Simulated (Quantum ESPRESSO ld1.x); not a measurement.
Species: the radon ion Rn60+. Configuration: [Ar] 3d8. All-electron calculation, scalar-relativistic Kohn-Sham, LDA (Slater exchange, Perdew-Wang correlation), spin-polarised, spherical densities, point nucleus; open shells are filled with parallel spins first. Program: ld1.x of Quantum ESPRESSO 7.5.

Normalised radial functions P(r) = r R(r), r in bohr:

| r | 2p down | 3s down | 3p up |
|---|---|---|---|
| 0.001116 | 0.0369 | 0.5176 | 0.0201 |
| 0.001385 | 0.0524 | 0.5951 | 0.0285 |
| 0.001718 | 0.0743 | 0.6793 | 0.0404 |
| 0.002133 | 0.1053 | 0.7682 | 0.0572 |
| 0.002647 | 0.1490 | 0.8585 | 0.0809 |
| 0.003285 | 0.2103 | 0.9447 | 0.1140 |
| 0.004077 | 0.2957 | 1.0187 | 0.1602 |
| 0.00506 | 0.4136 | 1.0688 | 0.2236 |
| 0.00628 | 0.5744 | 1.0797 | 0.3097 |
| 0.007794 | 0.7899 | 1.0324 | 0.4243 |
| 0.009674 | 1.0723 | 0.9052 | 0.5729 |
| 0.01201 | 1.4318 | 0.6777 | 0.7587 |
| 0.0149 | 1.8714 | 0.3362 | 0.9794 |
| 0.01849 | 2.3806 | -0.1157 | 1.2222 |
| 0.02295 | 2.9270 | -0.6441 | 1.4572 |
| 0.02849 | 3.4487 | -1.1719 | 1.6320 |
| 0.03535 | 3.8540 | -1.5727 | 1.6692 |
| 0.04388 | 4.0335 | -1.6855 | 1.4766 |
| 0.05446 | 3.8927 | -1.3608 | 0.9750 |
| 0.06759 | 3.3999 | -0.5418 | 0.1474 |
| 0.08388 | 2.6261 | 0.6487 | -0.9053 |
| 0.1041 | 1.7441 | 1.8784 | -1.9405 |
| 0.1292 | 0.9622 | 2.7068 | -2.6330 |
| 0.1604 | 0.4226 | 2.8178 | -2.7315 |
| 0.199 | 0.1402 | 2.2417 | -2.2329 |
| 0.247 | 0.0329 | 1.3540 | -1.4189 |
| 0.3066 | 0.0050 | 0.5992 | -0.6753 |
| 0.3805 | 0.0005 | 0.1836 | -0.2276 |
| 0.4722 | 0.0000 | 0.0361 | -0.0505 |

2p down: eigenvalue -19043.6 eV, 0 radial nodes, <r> = 0.0577 bohr, 90 % of the charge inside 0.0943 bohr. 3s down: eigenvalue -7931.6 eV, 2 radial nodes at r = 0.0176, 0.0750 bohr, <r> = 0.159 bohr, 90 % of the charge inside 0.232 bohr. 3p up: eigenvalue -7163.9 eV, 1 radial node at r = 0.0698 bohr, <r> = 0.160 bohr, 90 % of the charge inside 0.238 bohr.

Run time: the run behind this took 0.66 s of wall time on one thread (processor not recorded).
